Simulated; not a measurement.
Values are calculated unless marked as measured or tabulated.
Q: These are the eigenvalues of the occupied orbitals of an atom or ion with whole-number occupations (eV). Level of theory: scalar-relativistic Kohn-Sham, PBE, spin-polarised, spherical densities, finite nucleus; Fermi nuclear charge, rms radius of each element as measured or else 0.836 A^(1/3) + 0.57 fm (a radial shooting solver on a logarithmic mesh with Libxc functionals).

orbital  eigenvalue
1s down   -142590.1
1s up     -142590.1
2s up     -27578.94
2s down   -27578.93
2p up     -22176.93
2p down   -22176.91
3s up     -7166.533
3s down   -7166.090
3p up     -5694.979
3p down   -5694.505
3d up     -4577.881
3d down   -4577.506
4s up     -1932.879
4s down   -1932.600
4p up     -1453.784
4p down   -1453.555
4d up     -1028.176
4d down   -1027.919
4f up     -597.8359
4f down   -597.4168
5s up     -467.4711
5s down   -466.1619
5p up     -313.9656
5p down   -312.3022
5d up     -168.2775
5d down   -166.3679
6s up      -89.9858
6s down    -88.3814
6p up      -53.5911
6p down    -52.4756
5f up      -35.6970
5f down    -33.8744

Which element is it, and in what charge state? The configuration may be excited. Open shells, if any, are filled with parallel spins first.

A: Z = 100, fermium, charge +3: Fm3+ in [Rn] 5f11. The list shows which subshells hold electrons but not how many an open one holds; the 1s level, -5240.1 hartree, gives Z - s = 102.4 by -(Z - s)^2/2, which with screening and relativity narrows Z to a few neighbours, and the depths of the outer levels then fix element, charge and occupations together.

The calculation behind this took 0.37 s of wall time on one thread (processor not recorded).
